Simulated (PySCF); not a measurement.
C5H15NSi, charge +1, doublet, geometry from GFN2-xTB (a state made from the parent by changing its charge; the spin is typed, not shown lowest). Base run: PBE/STO-3G (PySCF).

Here is a job for PySCF.
```python
from pyscf import gto, scf, dft

mol = gto.Mole()
mol.atom = '''
    C     1.66631744   -1.07735153    0.99444772
    N     1.08480118   -0.23361964    0.01038873
    C     1.98885817    0.26785928   -0.96356728
    Si   -0.64323985    0.18076934    0.01632876
    C    -1.41705726   -1.24276067   -1.02809155
    C    -1.25298730    0.10038893    1.81315466
    C    -0.85183688    1.85416241   -0.85350801
    H     0.90054304   -1.56308807    1.59127681
    H     2.31007568   -1.83105018    0.53277412
    H     2.30686906   -0.49486115    1.66809879
    H     2.59397220   -0.53911882   -1.38678821
    H     1.45812848    0.78326833   -1.75770856
    H     2.69375754    0.97243580   -0.50549762
    H    -1.22567883   -2.20767513   -0.57103397
    H    -2.48869804   -1.08638974   -1.07851229
    H    -1.01627798   -1.24453578   -2.03602595
    H    -0.59500774    0.64115128    2.48762884
    H    -1.35343795   -0.91651183    2.18168537
    H    -2.23520954    0.55914069    1.87949676
    H    -1.85589513    2.22902150   -0.67685766
    H    -0.72426613    1.79082981   -1.93056946
    H    -0.15689027    2.59815918   -0.47390408
'''
mol.basis = 'sto-3g'
mol.charge = 1
mol.spin = 1
mol.verbose = 4
mol.build()

mf = dft.UKS(mol)
mf.xc = 'pbe'
mf.kernel()
```

The base run was repeated with changes; each row names its change, and settings that it needs were set with it.

```csv
change,E (Eh),HOMO (eV),<S^2>,core-seconds (rough),outcome
base,-536.71943,-10.12,0.752,20,converged
"functional = pw91,pw91",-537.06780,-10.21,0.752,20,converged
functional = mn12l,-535.78250,-10.36,0.753,30,converged
"functional = lda,vwn",-533.68550,-9.82,0.752,10,converged
functional = blyp; dispersion = d3zero,-537.02469,-10.04,0.752,20,converged
functional = revpbe,-537.11069,-10.17,0.752,20,converged
functional = pbe; dispersion = d3bj,-536.73988,-10.12,0.752,20,converged
functional = b3lyp; dispersion = d3zero,-537.25889,-11.41,0.754,20,converged
functional = tpss,-537.34544,-10.46,0.753,40,converged
functional = o3lyp,-537.21284,-10.92,0.754,20,converged
functional = b3lyp5,-537.00419,-11.31,0.754,20,converged
functional = wb97m_v,-,-,-,-,cut at the time limit
functional = b97m_v,-,-,-,-,cut at the time limit
```

Absolute energies of different levels of theory aren't comparable as measures of quality.

Open shells are given as the SCF converged; they aren't shown to be the lowest states, and a large step between rows can be another state.
